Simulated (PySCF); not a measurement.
PySCF was given this input:
```python
from pyscf import gto, scf, mcscf
import numpy

mol = gto.Mole()
mol.atom = '''
    C     2.562315   -0.828811   -0.056593
    O     1.358410   -0.352793   -0.596352
    C     0.305821   -0.282102    0.272100
    C    -0.919717    0.405174   -0.204073
    C    -2.156498   -0.495292   -0.063078
    O    -1.084764    1.595465    0.564448
    H     2.456314   -1.859850    0.300149
    H     2.898549   -0.201241    0.776105
    H     3.298678   -0.796831   -0.858042
    H     0.497654   -0.369409    1.328604
    H    -0.775931    0.662526   -1.264992
    H    -3.044756    0.016207   -0.431216
    H    -2.304496   -0.751628    0.983162
    H    -2.017025   -1.407864   -0.634942
    H    -1.949684    1.972907    0.366266
'''
mol.basis = 'sto-3g'
mol.charge = 0
mol.spin = 1
mol.verbose = 4
mol.build()

mf = scf.ROHF(mol)
mf.kernel()
mc = mcscf.CASSCF(mf, 5, 5)
mc.fix_spin_(ss=0.75)
mc = mc.state_average_([0.5, 0.5])
mc.kernel()
```

Problem. Give the SCF-reference Mulliken (on the basis functions themselves) charges in atom order at the level PySCF with SA2-CASSCF(5,5)/STO-3G.

Solution. C1 -0.05, O2 -0.25, C3 0.05, C4 0.07, C5 -0.19, O6 -0.31, H7 0.06, H8 0.06, H9 0.08, H10 0.05, H11 0.06, H12 0.05, H13 0.06, H14 0.07, H15 0.18

Problem. Estimate the total energy of the lowest state that SA2-CASSCF(5,5)/STO-3G returns for this input.

Solution. -302.4990 Eh

Problem. What is the computed SCF-reference dipole moment (SA2-CASSCF(5,5)/STO-3G)?

Solution. 0.97 D

Problem. Predict the number of basis functions from SA2-CASSCF(5,5)/STO-3G.

Solution. 39

Problem. Give the nuclear repulsion energy at the level SA2-CASSCF(5,5)/STO-3G.

Solution. 247.0237 Eh

The charges and the dipole moment belong to the ROHF reference, which isn't shown to be the lowest SCF state. The total energy is that of the lower of the two states averaged in the CASSCF.
